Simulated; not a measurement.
Reaction (substitution at a C–O bond): `OCCOCCO` + NH₃ → `NCCO` + `OCCO`

Computed with an electronic-structure code on PBE0-D4/def2-TZVP structures; ΔE is electronic, products minus reactants. CCSD(T)/CBS is the MP2 limit (def2-TZVPP, def2-QZVPP) plus CCSD(T) − MP2 in def2-TZVPP, frozen cores. This one scheme is used for every species. DFT in def2-TZVPP. B3LYP here is the variant with VWN-RPA as its local correlation; programs differ in this. One conformer a species, not always the lowest.

`OCCOCCO`:

```xyz
17

O    -3.258    0.584    0.938
C    -2.210   -0.165    0.367
C    -0.872    0.522    0.543
O     0.116   -0.270   -0.058
C     1.405    0.293    0.012
C     2.330   -0.597   -0.779
O     1.953   -0.669   -2.132
H    -3.160    0.570    1.893
H    -2.157   -1.180    0.780
H    -2.436   -0.255   -0.698
H    -0.656    0.655    1.616
H    -0.906    1.523    0.088
H     1.741    0.363    1.058
H     1.398    1.305   -0.418
H     2.350   -1.594   -0.318
H     3.343   -0.190   -0.747
H     1.017   -0.896   -2.145
```

NH₃:

Cartesian coordinates in Å:
```
N 0.005 -0.178 -0.218
H -0.880 -0.209 0.273
H 0.728 -0.392 0.458
H 0.148 0.780 -0.513
```

`NCCO`:

Z-matrix (Å, degrees):
```
C
C 1 1.507
N 1 1.452 2 109.8
H 1 1.102 2 108.1 3 125.1
H 1 1.095 2 108.2 3 -119.0
O 2 1.418 1 107.7 3 -64.9
H 2 1.098 1 109.7 3 174.4
H 2 1.097 1 109.0 3 55.4
H 3 1.013 1 108.8 2 58.0
H 3 1.012 1 110.8 2 175.8
H 6 0.959 2 108.8 1 167.1
```

`OCCO`:

```xyz
10

O     0.521   -1.533   -0.528
C     0.550   -0.518    0.443
C     0.054    0.795   -0.120
O    -1.253    0.653   -0.651
H    -0.309   -1.426   -1.007
H    -0.059   -0.793    1.320
H     1.584   -0.414    0.783
H     0.683    1.097   -0.961
H     0.098    1.583    0.642
H    -1.869    0.556    0.080
```

Question: Is it downhill or uphill in electronic energy at CCSD(T)/CBS, and by how much? (Best estimate.)

Answer: The calculation gave: Nearly level: ΔE = +0.1 kcal/mol.

Question: What do these levels give: r2SCAN-D4, PBE0-D4, ωB97X-V, B3LYP, MP2/def2-TZVPP, SCS-MP2/def2-TZVPP? (Best estimate.)

Answer: The calculation gave: r2SCAN-D4 0.4, PBE0-D4 -0.4, ωB97X-V 0.3, B3LYP 0.0, MP2/def2-TZVPP 0.0, SCS-MP2/def2-TZVPP 0.2 kcal/mol.

Largest T1 diagnostic among the species: 0.010.

Wall-clock times of runs on species here (4 to 17 atoms): PBE0-D4/def2-TZVPP single point (4 runs), 0.46 to 13 s each on 2 threads, plus one NVIDIA H100 GPU for one of the runs; CCSD(T)/def2-TZVPP single point (4 runs), 1.6 to 31 s each on 2 threads, plus one NVIDIA H100 GPU for 3 of the runs; CCSD(T)/def2-QZVPP single point (3 runs), 10 to 20 s each on 2 threads, plus one NVIDIA H100 GPU for 2 of the runs; PBE0-D4/def2-TZVP vibrational analysis (2 runs), 7.5 s to 4.9 min each on 2 threads. The processor was AMD EPYC 7R13 (where recorded). Some hosts and some GPUs were shared, and the program was a development build.
